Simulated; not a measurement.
Values are calculated unless marked as measured or tabulated.
Question: Coulomb parameter of the 5f shell of the nobelium ion No3+ in the model configuration [Rn] 5f11.5 7p1.5, as a second difference U = [E(n + 0.25) + E(n - 0.25) - 2 E(n)] / (0.25)^2 with all orbitals relaxed. "Bare": the charge of the atom changes with n. "Screened": the 7p shell takes up the change at fixed total charge, which measures U(5f,5f) + U(7p,7p) - 2 U(5f,7p). Code: a radial shooting solver on a logarithmic mesh with Libxc functionals. Model: scalar-relativistic Kohn-Sham, r2SCAN, spin-unpolarised, spherical densities, finite nucleus; meta-GGA in the generalised Kohn-Sham scheme; Fermi nuclear charge, rms radius 5.9 fm (estimated from 0.836 A^(1/3) + 0.57 fm). Estimate both.

Answer: U(bare) = 17.346 eV, U(screened by 7p) = 7.074 eV, against the Slater integral F0(5f,5f) = 25.691 eV with frozen orbitals.

Time and hardware: 5 timed runs behind this took 0.19 to 0.21 s of wall time each (median 0.2 s), on one thread (processor not recorded).
